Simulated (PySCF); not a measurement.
A geometry optimisation on RuCp(CO)2(CN), `N#[C][Ru+]1234(<-[C-]#[O+])(<-[C-]#[O+])<-[cH]5[cH]->1[cH]->2[cH-]->3[cH]->45`.

Method: PBE0-D3(BJ)/def2-SVP geometry optimisation, gas phase, def2 core potentials past Kr (PySCF 2.14.0). Start geometry: GFN2-xTB. The input is one job of a driver script: a line of settings, then coordinates in Å.

Input:
```
{"job": {"xc": "PBE0", "basis": "def2-SVP", "d3": "d3bj", "grid": 1, "maxiter": 30, "shake": 0.03, "kind": "geom"}, "charge": 0, "multiplicity": 1}
Ru     0.117800    -0.012710    -0.654580
C      0.709060    -0.929460     1.216350
C     -0.752630    -0.918400     1.207130
C     -1.033320     0.440940     1.176260
C      0.016060     1.253990     1.193400
C      1.153110     0.459420     1.241800
H      1.379450    -1.784600     1.419950
H     -1.279380    -1.764740     1.336830
H     -2.157140     0.782000     1.405100
H      0.008120     2.338240     1.405160
H      2.156330     0.762820     1.443060
C      1.533810    -0.171860    -1.766500
O      2.363190    -0.276640    -2.465770
C     -0.735830     1.308520    -1.813310
O     -1.162660     2.061850    -2.514200
C     -0.883580    -1.328590    -1.655350
N     -1.460940    -2.221340    -2.115080
```

Output:
```
step   0  E = -607.02220948  max force = 0.182952
step   1  E = -607.07264120  max force = 0.021794
step   2  E = -607.07826361  max force = 0.010541
step   3  E = -607.08048069  max force = 0.009056
step   4  E = -607.08096797  max force = 0.004977
step   5  E = -607.08111017  max force = 0.001627
step   6  E = -607.08116023  max force = 0.002198
step   7  E = -607.08118282  max force = 0.002134
step   8  E = -607.08119374  max force = 0.001150
step   9  E = -607.08120411  max force = 0.001108
step  10  E = -607.08121538  max force = 0.001979
step  11  E = -607.08123106  max force = 0.001438
step  12  E = -607.08124926  max force = 0.000987
step  13  E = -607.08126846  max force = 0.000916
step  14  E = -607.08128600  max force = 0.000988
step  15  E = -607.08129638  max force = 0.000401
optimisation converged
```

Energies in Eh; «max force» is the largest Cartesian gradient component in Eh/bohr.

Task: How much energy does the optimisation release, in kcal/mol?

Result: E(step 0) − E(last step) = 0.059087 Eh, which is 37.1 kcal/mol.

Task: Give the first gradient maximum in eV/Å.

Result: With 1 Eh/bohr = 51.422 eV/Å, 9.408 eV/Å.

Summary of the converged run: final energy -607.08130 Eh after 15 steps; dipole 7.27 D.

Task: Where do the atoms end?

Result: 0.097 Å rms from the input after alignment:
```
atom  x, y, z in Å
Ru1    0.1027    0.0382   -0.6061
C2     0.6003   -0.8918    1.3761
C3    -0.8162   -0.8575    1.2504
C4    -1.2300    0.4978    1.1465
C5    -0.0542    1.3202    1.2317
C6     1.0689    0.4667    1.3741
H7     1.2110   -1.7859    1.4855
H8    -1.4683   -1.7271    1.1821
H9    -2.2559    0.8477    1.0482
H10   -0.0319    2.4087    1.2073
H11    2.1054    0.7858    1.4753
C12    1.6528   -0.2770   -1.5987
O13    2.6166   -0.4717   -2.1797
C14   -0.5035    1.2723   -1.8708
O15   -0.8835    2.0456   -2.6206
C16   -0.7962   -1.4025   -1.6466
N17   -1.3464   -2.2699   -2.1944
```

On one thread, Arm Neoverse V1 (aarch64), shared host with 32 logical CPUs at a one-minute load of 16, this took 9.0 min of wall time and 1.1 GiB of memory at its peak.
Labels such as C1 count atoms from 1, the log's own numbers from 0.
